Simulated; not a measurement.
Cost and result up the ladder for Al(SeMe2)Et3 (C8H21AlSe) (31 atoms). Charge 0, multiplicity 1. Geometry: PBE-D4/def2-SVP.

Cartesian coordinates in Å:
```
Al -0.491 -0.013 -0.351
Se 1.797 0.299 0.938
C 2.766 -1.214 0.156
C 1.280 -0.544 2.629
H 2.115 -2.107 0.140
H 3.692 -1.401 0.731
H 3.019 -0.920 -0.880
H 0.714 -1.472 2.428
H 2.183 -0.748 3.234
H 0.630 0.181 3.153
C -0.815 -1.990 -0.218
C -2.220 -2.373 -0.723
H -0.699 -2.346 0.832
H -0.050 -2.548 -0.807
H -2.428 -3.465 -0.664
H -3.019 -1.866 -0.141
H -2.370 -2.081 -1.785
C 0.092 0.668 -2.143
C 0.905 1.972 -2.194
H -0.838 0.791 -2.749
H 0.648 -0.147 -2.663
H 1.156 2.294 -3.230
H 0.366 2.818 -1.718
H 1.874 1.884 -1.652
C -1.626 1.126 0.845
C -1.168 2.570 1.106
H -1.766 0.587 1.812
H -2.647 1.139 0.395
H -1.851 3.136 1.778
H -0.159 2.614 1.576
H -1.091 3.153 0.165
```

The program on 4 threads of AMD EPYC on a shared host. Times are rough, and most runs start from the orbitals of an earlier one. PBE0-D4/def2-TZVP serves as the yardstick here, not as an exact answer. Differences are given only for rows in sets of like size (and for xTB, whose basis is part of the method), since another set adds its own error. Binding counts from free atoms at the same level (Al doublet, Se triplet, C triplet, H doublet; other spins of the atoms weren't run), without zero-point energy or a counterpoise term.

The 6-31G sets use Cartesian d functions. B3LYP takes the VWN-RPA correlation. Correlated methods freeze 22 core orbitals; core or outer-core shells of Se are correlated, in sets that lack core-valence functions. The rows differ in basis, and correlated rows in double-zeta sets carry the largest basis error.

Correlated methods converge slowly with the basis, most of all in double-zeta sets.

```tsv
level	functions	wall time
HF/6-31G	156	8.6 s
PBE-D4/def2-SVP	267	15 s
B3LYP-D4/6-31G	156	16 s
PBE0-D4/def2-SVP	267	30 s
MP2/def2-SVP	267	31 s
PBE-D4/def2-TZVP	459	32 s
HF/def2-TZVP	459	57 s
r2SCAN-D4/def2-TZVP (with forces)	459	60 s
PBE0-D4/def2-TZVP	459	63 s
BHLYP-D4/def2-TZVP	459	74 s
```

**Question.** Estimate what each level gives for the binding energy per atom (eV).

**Answer.** 
```
                            level  binding energy per atom (eV)  difference from PBE0-D4/def2-TZVP (eV)
                         HF/6-31G                          2.80                                       –
                  PBE-D4/def2-SVP                          3.95                                       –
                   B3LYP-D4/6-31G                          3.81                                       –
                 PBE0-D4/def2-SVP                          3.91                                       –
                     MP2/def2-SVP                          3.72                                       –
                 PBE-D4/def2-TZVP                          3.92                                    0.04
                     HF/def2-TZVP                          2.90                                   -0.98
r2SCAN-D4/def2-TZVP (with forces)                          3.87                                   -0.01
                PBE0-D4/def2-TZVP                          3.88                                    0.00
               BHLYP-D4/def2-TZVP                          3.79                                   -0.10
```
